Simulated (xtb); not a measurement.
xtb input:

```bash
xtb mol.xyz --gfnff --opt tight --chrg 0 --uhf 0
```
mol.xyz:
```
3

C     -0.56687313     0.45164240    -0.01738260
F      0.52970873    -0.26358262     0.01653168
H     -1.36613982    -0.33761083    -0.04448949
```

**Question.** What final total energy does it print?

**Answer.** -0.34470 Eh (GFN-FF).
